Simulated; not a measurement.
Calculated with an electronic-structure code (gas phase, PBE0-D4/def2-TZVP geometries, no zero-point term in ΔE). CCSD(T)/CBS is the MP2 limit (def2-TZVPP, def2-QZVPP) plus CCSD(T) − MP2 in def2-TZVPP, frozen cores. This one scheme is used for every species. DFT in def2-TZVPP. Each species was taken in one conformer, which may not be the lowest.

Reaction (substitution at a C–C bond): `O=C(O)C(=O)O` + silanol → `O=C(O)O[SiH3]` + `O=CO`

`O=C(O)C(=O)O`:

```xyz
8

O    -0.374   -0.835    1.486
C    -0.445   -0.010    0.626
O    -1.294    1.012    0.605
C     0.446    0.011   -0.625
O     0.378    0.839   -1.483
O     1.291   -1.015   -0.607
H    -1.827    0.951    1.410
H     1.825   -0.953   -1.412
```

`O[SiH3]`:

Cartesian coordinates in Å:
```
O -1.005 0.682 0.408
Si 0.356 -0.169 0.036
H -1.683 0.759 -0.264
H 0.043 -1.584 -0.304
H 1.210 -0.118 1.244
H 1.079 0.429 -1.120
```

`O=C(O)O[SiH3]`:

Cartesian coordinates in Å:
```
O -0.462 -0.861 1.267
C -0.202 -1.055 0.107
O -0.247 -2.240 -0.496
O 0.169 -0.119 -0.750
Si 0.284 1.465 -0.162
H -0.521 -2.878 0.174
H -1.038 1.926 0.313
H 0.711 2.224 -1.357
H 1.306 1.537 0.904
```

`O=CO`:

Cartesian coordinates in Å:
```
O 1.321 -0.094 0.172
C 0.201 0.319 0.180
O -0.863 -0.335 -0.294
H -0.110 1.295 0.578
H -0.549 -1.186 -0.635
```

CCSD(T)/CBS gives -37.5 kJ/mol.

**Question.** Another level gave -41.6 kJ/mol. Which?
A. BHLYP-D4/def2-TZVPP
B. PBE-D4/def2-TZVPP
C. HF/def2-TZVPP
D. r2SCANh/def2-TZVPP

**Answer.** D. r2SCANh -41.6, PBE-D4 -37.0, BHLYP-D4 -48.3, HF/def2-TZVPP -58.7 kJ/mol.

Largest T1 diagnostic among the species: 0.016.

At CCSD(T), def2-SVP lies −11.8 kJ/mol from the extrapolated value and def2-TZVPP −1.6 kJ/mol. From BLYP to BHLYP (50 % exact exchange), in def2-TZVPP and without D4, ΔE moves by −11.4 kJ/mol.

CCSD(T)/CBS has its own doubt, a few kJ/mol and more with outer-core shells, so smaller differences from it don't rank the levels.

Wall-clock times of runs on species here (5 to 9 atoms): PBE-D4/def2-TZVPP single point (4 runs), 1.1 to 3.3 s each on 2 to 4 threads; BHLYP-D4/def2-TZVPP single point (4 runs), 1 to 4.2 s each on 2 to 4 threads; CCSD(T)/def2-SVP single point (4 runs), 0.4 to 6 s each on 2 to 4 threads; PBE0-D4/def2-TZVP relaxation (4 runs), 6 to 40 s each on 2 to 4 threads; CCSD(T)/def2-TZVPP single point (4 runs), 5.5 s to 2.8 min each on 2 to 4 threads; CCSD(T)/def2-QZVPP single point, 8 min on 2 threads. They ran on AMD EPYC or Arm Neoverse V1 (where recorded). Some hosts were shared with other jobs. The program was a development build.
